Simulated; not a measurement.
Candidate structures and what became of them. CH8Si3, drawn as C1[SiH2][SiH2][SiH2]1. Multiplicity 1 throughout.

Atoms are numbered as in this geometry, which each start damages in one way:

```xyz
12

C      0.7126     0.4450     1.0250
Si     0.8643    -1.1574     0.0537
Si    -0.8426    -0.5262    -1.2120
Si    -0.7378     1.2364     0.1282
H      1.6291     1.0616     0.9235
H      0.4642     0.2457     2.0876
H      2.1236    -1.2223    -0.7022
H      0.5413    -2.3305     0.8789
H     -0.4471    -0.2184    -2.5942
H     -2.0479    -1.3396    -0.9945
H     -0.3388     2.4570    -0.5876
H     -1.9210     1.3487     0.9935
```
Charge 0, spin multiplicity 1.

Method: PBE0/def2-TZVP, restricted as run.

|  | start | first stationary point | final structure | point group | ΔE (kcal/mol) |
|---|---|---|---|---|---|
| A | positions of C1 and Si2 exchanged | first-order saddle (C2v; mode on H; against the end: another conformation, Si–C–Si–Si torsions 0° against 25°) | same bonds | Cs | 0.0 |
| B | positions of C1 and Si3 exchanged | first-order saddle (C2v; mode on H; against the end: another conformation, Si–C–Si–Si torsions 0° against 25/26°) | same bonds | Cs | 0.0 |
| C | bond Si2-H7 stretched by 0.5 A | minimum | same bonds | Cs | 0.0 |
| D | all coordinates scaled by 0.85 | first-order saddle (C2v; mode on H; against the end: another conformation, Si–C–Si–Si torsions 0° against 25°) | same bonds | Cs | 0.0 |
| E | bond Si4-H12 stretched by 0.9 A | minimum | same bonds | Cs | 0.0 |
| F | all coordinates scaled by 1.40 | first-order saddle (C2v; mode on H; against the end: another conformation, Si–C–Si–Si torsions 0° against 25°) | same bonds | Cs | 0.0 |

A symmetric start tends to keep its symmetry and may stop on a saddle point; such points were followed down their imaginary modes. ΔE is the electronic energy of the final structure above the lowest one found. Bonds are judged by distance (1.2 times the sum of covalent radii, 1.32 for bridging hydrogen, 1.5 where pieces are held stiffly; atoms across a flat four-ring of two O, N, S or halogen bridges, and doubly bridged s-block atoms, are not joined). These are local relaxations, not a global search.
